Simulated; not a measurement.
`CC(N)CN` + BH₃ → `BCC(C)N` + NH₃  (formal exchange of groups at a C–N bond)

Program: an electronic-structure code. Geometries: PBE0-D4/def2-TZVP. ΔE: electronic, gas phase. CCSD(T)/CBS is the MP2 limit (def2-TZVPP, def2-QZVPP) plus CCSD(T) − MP2 in def2-TZVPP, frozen cores. This one scheme is used for every species. Functionals use def2-TZVPP. One conformer a species, not always the lowest.

```json
{"level": "PBE-D4", "ΔE (eV)": "-0.86"}
{"level": "r2SCAN", "ΔE (eV)": "-0.86"}
{"level": "HF/def2-TZVPP", "ΔE (eV)": "-0.68"}
{"level": "HF/CBS(def2)", "ΔE (eV)": "-0.69"}
```

Question: What does CCSD(T)/CBS give? (An estimate is asked.)

Answer: the program gave: -0.82 eV. The listed levels differ from it by -0.04, -0.04, 0.14, 0.13 eV.

Largest T1 diagnostic among the species: 0.009.

In def2-TZVPP, CCSD(T) changes the Hartree–Fock value by −0.08 eV (the triples alone add −0.01 eV) and MP2 changes it by −0.11 eV.

CCSD(T)/CBS has its own doubt, a few kJ/mol and more with outer-core shells, so smaller differences from it don't rank the levels.

Wall times of runs on species here: CCSD(T)/def2-TZVPP single point (4 runs), 0.85 s to 17 min each. They ran on 2 to 4 threads of various AMD EPYC, Arm Neoverse and Intel Xeon processors (where recorded). Some shared hosts; development build.
